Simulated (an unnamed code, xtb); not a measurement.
Stretching the B1–H3 bond in BFHI (SMILES FBI) (multiplicity 1 held, fragments rigid). Energies count from the point at 1.186 Å.
Geometry at that point (charge 0, multiplicity 1):
```xyz
4

B     -0.24475    -1.33346     0.80642
F      0.79230    -1.74376     1.49668
H     -1.26010    -1.94583     0.81786
I     -0.08768     0.45862    -0.34566
```

| level | energy at R = 3.794 Å (kcal/mol) | cost |
|---|---|---|
| GFN2-xTB | 126.54 | - |
| R-HF/def2-SVP | 179.11 | - |
| U-HF/def2-SVP | 88.03 | - |
| U-MP2/def2-SVP | 102.89 | - |
| U-SCS-MP2/def2-SVP | 105.22 | - |
| R-CCSD/def2-SVP | 114.94 | - |
| U-CCSD/def2-SVP | 104.99 | - |
| R-CCSD(T)/def2-SVP | 97.57 | - |
| R-CCSDT(Q)/def2-SVP | 104.01 | - |
| CASSCF(2,2)/def2-SVP | 97.10 | - |
| SC-NEVPT2 on CASSCF(2,2)/def2-SVP | 101.55 | ×2 |
| FIC-NEVPT4(SD) on CASSCF(2,2)/def2-SVP | 104.38 | ×1 |
| FIC-MRCISD on CASSCF(2,2)/def2-SVP | 104.12 | - |
| FIC-MRCISD+Q on CASSCF(2,2)/def2-SVP | 104.85 | ×1 |

The rows run from 88.03 (U-HF/def2-SVP) to 179.11 kcal/mol (R-HF/def2-SVP). In def2-SVP the value moves R-HF 179.11, R-CCSD 114.94, R-CCSD(T) 97.57, a shift of -81.55 from R-HF to R-CCSD(T). At this distance restricted CCSD and CCSD(T) break down: R-CCSD ends too high and R-CCSD(T) too low beside U-CCSD (104.99) and FIC-MRCISD+Q (104.85), which is a failure of these methods on a closed-shell reference and not the bond's true energy.

R- and RO- levels are restricted; in cc, def2 and unpolarised 6-31G sets they are followed outwards from rest. Unrestricted levels (U-) break spin symmetry where that is lower. Active spaces are followed from a long bond inwards. Curves can end on different states.

Cores are frozen in the correlated methods. Filled d and f shells under p-block atoms count as core.

Doubts at one or more of the structures used: a restricted determinant that unrestricted orbitals would lower (R-HF/def2-SVP, R-CCSD/def2-SVP, R-CCSD(T)/def2-SVP, R-CCSDT(Q)/def2-SVP); a spin-contaminated determinant (U-HF/def2-SVP, U-MP2/def2-SVP, U-SCS-MP2/def2-SVP, U-CCSD/def2-SVP); other coupled-cluster roots lie near (R-CCSD/def2-SVP, R-CCSD(T)/def2-SVP, R-CCSDT(Q)/def2-SVP); T1 above 0.05 (R-CCSD/def2-SVP, R-CCSD(T)/def2-SVP, R-CCSDT(Q)/def2-SVP).

Run with the unnamed code; xtb for the GFN methods. Each number belongs to the level named beside it. In def2 rows elements past Kr take small-core potentials, without spin–orbit coupling. The GFN methods have no spin term and hold the electronic entropy of 300 K.

Costs are rough ratios of core time to FIC-NEVPT4(SD) on CASSCF(2,2)/def2-SVP (about 2.3 s over the structures, on one shared machine); a dash marks a level with no comparable run of its own.
